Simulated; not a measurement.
Relaxation of a periodic cell of 15 atoms, Sn4H2S8O (surface 1T-SnS2 monolayer, adsorbate H2O), to a largest force component of 0.03 eV/Å in at most 60 steps.

All numbers below come from an electronic-structure code, DFT PBE-D3(BJ), scalar-relativistic, plane waves, PAW. Settings: cutoff 420 eV, k mesh 2x2x1, gaussian smearing 0.02 eV, no spin polarisation.

```xyz
15
Lattice="7.4000 0.0000 0.0000 -3.7000 6.4086 0.0000 0.0000 0.0000 15.9000" Properties=species:S:1:pos:R:3:forces:R:3
Sn 0.000 0.000 2.450 0.19 0.39 -0.41
S 1.850 1.068 3.900 -1.87 -2.60 0.21
S 0.000 2.136 1.000 0.03 -0.16 -0.15
Sn -1.850 3.204 2.450 0.45 -0.27 -3.29
S 0.000 4.272 3.900 0.67 0.15 0.87
S -1.850 5.340 1.000 0.04 -0.07 -0.38
Sn 3.700 0.000 2.450 -0.20 0.04 -0.26
S 5.550 1.068 3.900 -0.11 -0.14 0.92
S 3.700 2.136 1.000 -0.31 0.11 0.03
Sn 1.850 3.204 2.450 -1.02 -0.02 -1.84
S 3.700 4.272 3.900 4.16 6.19 -2.29
S 1.850 5.340 1.000 0.21 0.02 -0.05
O 2.775 2.670 4.340 0.35 -3.86 0.67
H 5.550 3.204 4.190 0.10 -0.18 1.77
H 2.823 3.607 4.740 -2.70 0.39 4.21
```

Task: Where does it end, and by what steps?

Result: The run converged. The force dipped under the threshold on the way, but the program's further checks kept it going. Limits of this set-up: coarse k mesh, slab without dipole correction. After 49 steps the energy has fallen by 8.276 eV; H15 moved furthest, 2.30 Å. Parted: S2–O13 (1.90 → 3.52 Å), Sn4–H14 (1.74 → 4.16 Å), Sn10–O13 (2.17 → 4.72 Å), S11–O13 (1.90 → 3.45 Å), S11–H15 (1.38 → 3.88 Å). Joined: O13–H14 (2.83 → 0.97 Å).

```csv
step,energy less start (eV),largest force component (eV/Å),accepted
0,0.0000,6.192,yes
2,-2.7863,1.961,yes
4,-4.1577,2.019,yes
6,-4.7863,0.860,yes
8,-5.0498,0.503,yes
10,-5.2367,0.799,yes
12,-5.3295,0.586,yes
14,-5.4729,0.554,yes
16,-5.7000,0.374,yes
18,-6.0944,0.992,yes
20,-7.3036,1.509,yes
22,-7.8479,0.554,yes
24,-8.1370,0.477,yes
26,-8.2238,0.418,yes
28,-8.2575,0.102,yes
30,-8.2653,0.208,yes
32,-8.2678,0.050,yes
34,-8.2686,0.031,yes
36,-8.2695,0.194,yes
38,-8.2712,0.010,yes
40,-8.2673,0.539,no
42,-8.2732,0.151,yes
44,-8.2739,0.038,yes
46,-8.2748,0.116,yes
48,-8.2753,0.045,yes
49,-8.2757,0.004,yes
```

```xyz
15
Lattice="7.4000 0.0000 0.0000 -3.7000 6.4086 0.0000 0.0000 0.0000 15.9000" Properties=species:S:1:pos:R:3
Sn -0.002 0.259 2.027
S 1.837 1.332 3.506
S -0.009 2.409 0.583
Sn -1.862 3.482 2.045
S -0.011 4.549 3.515
S -1.849 5.607 0.560
Sn 3.689 0.270 2.033
S 5.542 1.336 3.501
S 3.688 2.412 0.579
Sn 1.843 3.480 2.053
S 3.693 4.558 3.511
S 1.835 5.610 0.569
O 3.778 2.438 6.226
H 4.466 1.937 5.754
H 3.009 1.846 6.207
```

The run took 3.4 min on 2 threads of Intel(R) Xeon(R) CPU @ 2.80GHz (Skylake/Cascade Lake) (shared host), peak memory 1.1 GiB.
